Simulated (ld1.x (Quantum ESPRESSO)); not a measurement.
## Logarithmic derivatives: Bk, PAW

berkelium, PAW, made with ld1.x (Quantum ESPRESSO) 7.5 (PBE, fully relativistic). Core [Xe] 4f14 5d10, reference 5f8 6s2 6p6 6d1 7s2 7p0. Waves: 6s (bound): rcut 1.65, rcutus 1.75 bohr; 7s (bound): rcut 1.65, rcutus 1.75 bohr; 6p (bound): rcut 2.60, rcutus 3.86 bohr; 7p (bound, empty): rcut 2.60, rcutus 3.86 bohr; 6d (bound): rcut 1.75, rcutus 2.25 bohr; 6d channel at 0.3 Ry: rcut 1.75, rcutus 2.25 bohr; 5f (bound): rcut 1.65, rcutus 1.75 bohr; 5f channel at 3.05 Ry: rcut 1.65, rcutus 1.75 bohr. Local part: all-electron potential smoothed inside 2.95 bohr (lloc = -1). Core correction: Bessel-smoothed model core inside 1.75 bohr. Augmentation charge: PSQ, inside the norm-conserving radii.

Open shells are filled in proportion to 2j + 1 (rel_dist='average').

The phase is arctan(r·u′/u) with u = r·R(r), unwrapped; energies in Ry, scanned from -6 to 5 Ry. A pole is an energy at which the radial function vanishes at the test radius. The pseudo phase is shifted by a multiple of π to meet the all-electron one at the reference energy, and phase errors are pseudo minus all-electron; the curves can meet again beyond the range given. Levels narrower than the energy grid can be missing from the lists of poles.

For each channel, where are the poles, and over which energies does the pseudopotential scatter like the atom?

| channel | radius (bohr) | reference energy (Ry) | poles, all-electron | poles, pseudo | unbroken range about the reference energy with phases within 0.05 rad | phase error 1 Ry above the reference energy (rad) |
| --- | --- | --- | --- | --- | --- | --- |
| s | 4.18 | -0.34 | 0.20, 3.58 | 0.19, 2.61 | below 1.0 | -0.011 |
| p3/2 | 4.18 | -0.07 | -1.72, 1.21 | -1.72, 1.08, 3.95 | below 1.4 | -0.024 |
| d3/2 | 4.18 | -0.17 | 0.03, 2.51 | 0.03, 2.51 | below 4.3 | -0.000 |
| d5/2 | 4.18 | -0.13 | 0.12, 2.64 | 0.12, 2.63 | below 4.4 | -0.000 |

The ghost test of this file was not conclusive.

Phases in the d3/2 channel:

```csv
E (Ry),all-electron,pseudo
-6.00,1.473,1.473
-5.48,1.468,1.468
-4.96,1.463,1.463
-4.44,1.456,1.456
-3.92,1.449,1.449
-3.40,1.440,1.440
-2.88,1.428,1.428
-2.36,1.412,1.412
-1.84,1.389,1.389
-1.32,1.352,1.352
-0.80,1.270,1.270
-0.28,0.381,0.381
0.24,-1.726,-1.726
0.76,-2.116,-2.116
1.28,-4.080,-4.081
1.80,-4.564,-4.564
2.32,-4.684,-4.684
2.84,-4.756,-4.756
3.36,-4.832,-4.833
3.88,-4.994,-4.998
4.40,-6.382,-6.461
4.92,-7.605,-7.613
```

Timing: the run behind this took 3.4 s (wall time) on one thread (processor not recorded).
